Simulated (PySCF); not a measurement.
Computed shifts of a molecule C2H7FOSi, HF/pcSseg-1 in PySCF, GIAO, gas phase, equivalent atoms averaged, in ppm (number of nuclei): ²⁹Si: -11.1 (1). ¹⁹F: -122.9 (1). ¹³C: 10.3 (1), 10.2 (1). ¹H: 4.72 (1), 2.51 (1), 1.60 (3), 1.05 (1), 0.93 (1). References: ²⁹Si against TMS (σ = 393.8 ppm); ¹⁷O against H2O (σ = 333.0 ppm); ¹⁹F against CFCl3 (σ = 238.5 ppm); ¹³C against TMS (σ = 192.6 ppm); ¹H against TMS (σ = 31.99 ppm), references at their B3LYP-D3(BJ)/def2-TZVP geometries, non-relativistic. Geometry optimised at PBE-D3(BJ)/def2-SVP. The values are those of a single conformer.

Problem. Which structure fits?
A) OC[C@H](F)[SiH3]
B) CO[SiH2]CF
C) OC[SiH2]CF
D) CC[SiH](O)F

Solution. D, CC[SiH](O)F
